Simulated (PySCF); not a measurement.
Several orderings of computed values.

All species are isolated and taken at one optimised geometry, non-relativistic unless stated. Electronic properties by PySCF.

The conformers computed, where there is a choice (atom-mapped SMILES and torsion angles):
- `[CH3:1][CH:2]([CH3:3])[SiH2:4][c:5]1[cH:6][cH:7][cH:8][s:9]1`: C1–C2–Si4–C5 -59°, C2–Si4–C5–C6 107°
- `[CH:1]#[C:2][c:3]1[p:4][c:5]([CH3:6])[o:7][c:8]1[S:9][CH3:10]`: O7–C8–S9–C10 -7°
- `[CH3:1][CH:2]([CH3:3])[P:4]1[CH:5]=[C:6]1[C:7]([F:8])([F:9])[F:10]`: C1–C2–P4–C5 -27°, C5–C6–C7–F8 138°
- `[SiH3:1][S:2][SiH2:3][O:4][CH:5]1[CH2:6][CH2:7]1`: Si1–S2–Si3–O4 171°, S2–Si3–O4–C5 48°, Si3–O4–C5–C6 98°
- `[CH3:1][S:2][c:3]1[cH:4][cH:5][c:6]([CH:7]=[O:8])[p:9][cH:10]1`: C1–S2–C3–C4 -1°, C5–C6–C7–O8 180°
- `[CH3:1][P:2]([C:3]([F:4])=[C:5]([F:6])[F:7])[CH:8]1[CH2:9][CH2:10]1`: C1–P2–C3–F4 5°, C1–P2–C8–C9 -163°
- `[CH:1]#[C:2]/[C:3]([CH2:4][CH3:5])=[C:6](/[CH3:7])[S:8][SiH3:9]`: C2–C3–C4–C5 -88°, C3–C6–S8–Si9 -82°
- `[CH3:1][n+:2]1[cH:3][cH:4][n:5]([CH:6]2[CH2:7][CH2:8]2)[cH:9]1`: C4–N5–C6–C7 -36°
- `[CH3:1][NH2+:2][CH2:3][c:4]1[cH:5][cH:6][n:7][cH:8][cH:9]1`: C1–N2–C3–C4 180°, N2–C3–C4–C5 89°
- `[O:1]=[CH:2][SiH2:3][Si@H:4]([SiH3:5])[SiH2:6][CH2:7][SiH3:8]`: O1–C2–Si3–Si4 -3°, C2–Si3–Si4–Si5 68°, Si3–Si4–Si6–C7 -173°, Si4–Si6–C7–Si8 -179°
- `[CH:1]#[C:2]/[C:3]([CH2:4][CH3:5])=[C:6](\[CH3:7])[S:8][SiH3:9]`: C2–C3–C4–C5 86°, C3–C6–S8–Si9 -137°
- `[CH3:1][N:2]([CH3:3])[c:4]1[o:5][cH:6][c:7]([SiH3:8])[p:9]1`: C1–N2–C4–O5 19°

The conformers of `CSC1=C[SiH2][C@H]2C[C@@H]1C2` and `COC[SiH]1[SiH2][SiH2][SiH2][SiH2]1` aren't listed.

(1) Rank by dipole moment, highest first (PBE0/pcSseg-1 at GFN2-xTB geometries).
A. `CSc1ccc(C=O)pc1`
B. `C(F)(C1P(C=1)C(C)C)(F)F`
C. `CP(C(F)=C(F)F)C1CC1`
D. `C#Cc1pc(C)oc1SC`
E. `CC(C)[SiH2]c1cccs1`
F. `C#C/C(CC)=C(/C)S[SiH3]`
G. `[SiH3]S[SiH2]OC1CC1`

(2) By how much do the two ends of that ranking differ?

(3) Rank by HOMO–LUMO gap, lowest first (PBE0/pcSseg-1 at GFN2-xTB geometries).
A. `C[n+]1ccn(C2CC2)c1`
B. `c1cc(pcc1SC)C=O`
C. `CSC1=C[SiH2][C@H]2C[C@@H]1C2`
D. `[SiH3]S[SiH2]OC1CC1`
E. `C[NH2+]Cc1ccncc1`
F. `S(/C(=C(\C#C)CC)C)[SiH3]`

(4) By how much do the two ends of that ranking differ?

(5) Rank by smallest rotational constant, highest first (GFN2-xTB).
A. `[SiH2]([Si@@H]([SiH3])[SiH2]C=O)C[SiH3]`
B. `C#C/C(CC)=C(\C)S[SiH3]`
C. `C#C/C(CC)=C(/C)S[SiH3]`
D. `CSc1ccc(C=O)pc1`
E. `c1c[n+](C)cn1C1CC1`
F. `C[NH2+]Cc1ccncc1`

(6) Rank by HOMO energy, highest first (PBE0/pcSseg-1 at GFN2-xTB geometries).
A. `COC[SiH]1[SiH2][SiH2][SiH2][SiH2]1`
B. `CC(C)P1C=C1C(F)(F)F`
C. `C#C/C(CC)=C(\C)S[SiH3]`
D. `c1cnccc1C[NH2+]C`
E. `CN(C)C1=PC([SiH3])=CO1`

Results:

(1) A (5.83 D), D (3.16 D), B (2.74 D), C (2.11 D), F (1.78 D), G (1.08 D), E (0.75 D).

(2) By 5.08 D, between `CSc1ccc(C=O)pc1` and `CC(C)[SiH2]c1cccs1`.

(3) B (4.33 eV), F (5.70 eV), E (5.86 eV), C (6.11 eV), A (7.07 eV), D (7.29 eV).

(4) By 2.96 eV, between `[SiH3]S[SiH2]OC1CC1` and `CSc1ccc(C=O)pc1`.

(5) E (0.881 GHz), F (0.785 GHz), C (0.643 GHz), B (0.555 GHz), D (0.439 GHz), A (0.347 GHz).

(6) E (-5.47 eV), C (-6.33 eV), B (-7.02 eV), A (-7.53 eV), D (-10.85 eV).

Time and hardware: 14 timed runs behind this (PBE0/pcSseg-1 NMR shielding; inputs of 17 to 22 atoms) took 22 s to 2 min of wall time each (median 65 s), on one thread of various Arm Neoverse and Intel Xeon processors (where recorded). Some hosts were shared, so the times are rough.
